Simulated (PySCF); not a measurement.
Spinor energies of At³⁺ (astatine, charge +3)

Start: [Xe] 4f14 5d10 6s2 6p2; 6p1/2 filled at m_j = -1/2, +1/2. Calculated with PySCF 2.14 in x2c-TZVPall-2c: generalised Hartree-Fock with the X2C-1e Hamiltonian and a Gaussian nucleus; one run each with spin-orbit coupling (SO) switched off, then screened by Boettger's factors.

```csv
spinor shell,electrons,"ε, spin-free (eV)","ε, screened SO (eV)",weight of nominal j (screened SO),"rms radius, screened SO (bohr)"
1s1/2,2,-96319.7,-96270.4,1.000,0.0172
2s1/2,2,-17652.4,-17636.1,1.000,0.0694
2p1/2,2,-15045.1,-16935.8,1.000,0.0585
2p3/2,4,-15045.1,-14331.5,1.000,0.0672
3s1/2,2,-4406.7,-4400.6,1.000,0.177
3p1/2,2,-3656.4,-4084.6,1.000,0.169
3p3/2,4,-3656.4,-3489.8,1.000,0.186
3d3/2,4,-2909.6,-2981.2,1.000,0.163
3d5/2,6,-2909.6,-2856.5,1.000,0.167
4s1/2,2,-1102.7,-1100.0,1.000,0.386
4p1/2,2,-852.88,-960.38,1.000,0.388
4p3/2,4,-852.88,-809.62,1.000,0.423
4d3/2,4,-567.40,-583.06,1.000,0.429
4d5/2,6,-567.40,-554.15,1.000,0.440
4f5/2,6,-254.10,-256.08,1.000,0.452
4f7/2,8,-254.10,-249.55,1.000,0.455
5s1/2,2,-243.03,-241.63,1.000,0.842
5p1/2,2,-168.33,-189.51,1.000,0.896
5p3/2,4,-168.33,-158.57,1.000,0.980
5d3/2,4,-79.719,-81.384,1.000,1.17
5d5/2,6,-79.719,-76.802,1.000,1.20
6s1/2,2,-51.891,-51.388,1.000,1.99
6p1/2,2,-37.493,-38.999,1.000,2.27
```

| quantity | spin-free | screened SO |
| --- | --- | --- |
| E (hartree) | -22847.38106 | -22896.00740 |
| M_J | 0 | 0 |
| ⟨J²⟩ | 2.006 | 0.000 |
| ⟨L²⟩ | 2.003 | 1.528 |
| ⟨S²⟩ | 2.003 | 1.528 |

Breit and QED terms are absent; they matter most for the inner s and p1/2 levels.

Densities and radii are taken from the X2C orbitals without a picture-change correction, which distorts them close to the nucleus.

Without spin-orbit coupling the j labels of p, d and f shells carry no meaning; the spin-free column gives the mean over the occupied spinors of each nl shell.

Timing: of two timed runs behind this, the shorter needed 5.4 s of wall time and the longer 12 s, on one thread of Arm Neoverse V2. The hosts were shared with other jobs, which can slow a run. Work shared with other runs, such as the integrals, isn't counted.
